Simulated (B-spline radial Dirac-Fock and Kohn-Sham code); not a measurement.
**Photoabsorption cross section of Ce⁵⁶⁺ by shell**

System: the Ce⁵⁶⁺ ion, configuration 1s2.

Input file task.json (cfg lists n, l and occupation; rrms is the nuclear radius in fm):

```json
{"items": [{
  "Z": 58,
  "q": 56,
  "cfg": [[1, 0, 2]],
  "A": 140,
  "rrms": 4.8771,
  "do": ["binding", "quiet", "photo"],
  "hv": [40.6, 100, 150, 1253.6, 1486.9, 2240.0, 2984.4, 3360.0, 22162.9, 27500.0, 62000.0, 80500.0, 85200.0, 97500.0, 150000, 200000]
}]}
```

Run with: `python xray_run.py task.json out`

The computed values come from a radial atomic solver: the independent-particle Dirac-Slater model, thresholds from Dirac-Fock.

Computed thresholds (eV): K 46837.3.

```
photon energy (eV)  total (b)  K (%)
             62000       1630  100.0
             80500      804.8  100.0
             85200      688.9  100.0
             97500      474.9  100.0
            150000      142.2  100.0
            200000      63.26  100.0
```

Problem. With what power of the photon energy does the total fall between 150000 and 200000 eV?

Solution. As E^-2.81. The non-relativistic Born limit for an s electron far above threshold is E^-3.5; near threshold and at relativistic energies the fall is slower.
